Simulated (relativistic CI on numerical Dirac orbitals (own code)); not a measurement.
**Hyperfine structure of Ac64+, mass number 227**

Computed by Dirac-Coulomb-Breit CI, orbitals from a KLI potential per configuration, a model potential for QED, unscaled Slater integrals (own radial code, finite nucleus).

Configuration list (outside the closed core [Ne]): 3s²3p⁶3d⁷, 3s²3p⁵3d⁸, 3s²3p⁴3d⁹, 3s3p⁶3d⁸, 3p⁶3d⁹, 3s3p⁵3d⁹, 3s²3p⁶3d⁶4s, 3s²3p⁶3d⁶4p, 3s²3p⁴3d⁸4s, 3s²3p⁶3d⁶4d, 3s²3p⁴3d⁸4p, 3s²3p⁵3d⁷4s, 3s²3p⁶3d⁶4f, 3s²3p⁵3d⁷4p, 3s²3p⁶3d⁵4s², 3s3p⁶3d⁷4s. Levels of other configurations are missing.

Nuclear spin I = 3/2, μ = 1.1 μN, Q = 1.74 b (tables of Stone and Pyykkö). The electronic factors are computed for point nuclear moments, without core polarisation or the Bohr-Weisskopf and QED corrections.

```
           Level   E (eV)  A (MHz)  B (MHz)
 3s²3p⁶3d⁷ ⁴F9/2    0.000    56750    17500
 3s²3p⁶3d⁷ ²D5/2   26.989    56940    18200
 3s²3p⁶3d⁷ ⁴F7/2  162.509    64570    72500
 3s²3p⁶3d⁷ ⁴P5/2  178.845    20820  -207000
 3s²3p⁶3d⁷ ²P1/2  179.730   -32970         
3s²3p⁶3d⁷ ²H11/2  180.626    81570  -464000
 3s²3p⁶3d⁷ ²F7/2  191.046    87030   -81200
 3s²3p⁶3d⁷ ²F5/2  195.895    89310    55100
```

Levels with J = 0, under 50 % of one LS term, or S terms without an open s electron are left out. Small factors come from cancelling terms and can be off by tens of per cent or more.

At this charge energies of transitions that change n are usually good to better than 1 %, and those within a shell (Δn = 0) to a few per cent.

Q: Give the hyperfine levels of 3s²3p⁶3d⁷ ⁴F9/2 relative to its centre of gravity.

A: With K = F(F + 1) − I(I + 1) − J(J + 1), E = AK/2 + B[¾K(K + 1) − I(I + 1)J(J + 1)]/[2I(2I − 1)J(2J − 1)]: F = 3: -460200, F = 4: -244800, F = 5: 35270, F = 6: 387400 MHz.

LS names give the leading component of a level, which can be under half, so a name can repeat, a term be missing and a line seem to break the LS rules.

Time and hardware: the calculation behind this took 1 s (wall time) on one thread (processor not recorded).
